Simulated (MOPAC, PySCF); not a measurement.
C₁₀H₈N₂, SMILES `c1(ccccc1)-c1ncccn1` (C–C–C–N torsion 180°), neutral singlet in the gas phase. 

Cartesian coordinates (Å):
```xyz
20

C     -3.3817     0.3702    -0.4158
C     -2.8033    -0.3940     0.6031
C     -1.4186    -0.5468     0.6646
C     -0.5950     0.0651    -0.2954
C      0.8782    -0.0961    -0.2317
N      1.6159     0.5118    -1.1764
C      2.9361     0.3639    -1.1146
C      3.5569    -0.3894    -0.1159
C      2.7052    -0.9815     0.8191
N      1.3839    -0.8402     0.7668
C     -1.1821     0.8315    -1.3163
C     -2.5672     0.9819    -1.3745
H     -4.4670     0.4890    -0.4627
H     -3.4363    -0.8733     1.3537
H     -0.9497    -1.1385     1.4512
H      3.5262     0.8651    -1.8913
H      4.6404    -0.5080    -0.0691
H      3.1048    -1.5909     1.6387
H     -0.5312     1.3006    -2.0545
H     -3.0155     1.5796    -2.1718
```
Charge 0, spin multiplicity 1.

All levels are single points at this geometry (B3LYP-D3(BJ)/def2-SVP); Pople sets use spherical d functions. Orbital energies aren't observables, and empty levels follow the basis.

| level | HOMO (eV) | LUMO (eV) | gap (eV) | dipole (D) | vertical IE, Delta-SCF (eV) |
|---|---|---|---|---|---|
| TPSSh-D3(BJ)/def2-TZVP in PySCF | -6.32 | -1.94 | 4.38 | 1.49 | 8.30 |
| M06-2X/6-31G* in PySCF | -7.69 | -0.49 | 7.20 | 1.66 | – |
| SVWN5/6-31G* in PySCF | -5.52 | -2.29 | 3.23 | 1.44 | – |
| HF/STO-3G in PySCF | -6.85 | 5.17 | 12.02 | 1.54 | – |
| AM1 in MOPAC | -9.30 | -0.58 | 8.72 | 1.39 | – |
| PM7 in MOPAC | -9.55 | -0.94 | 8.60 | 1.48 | – |
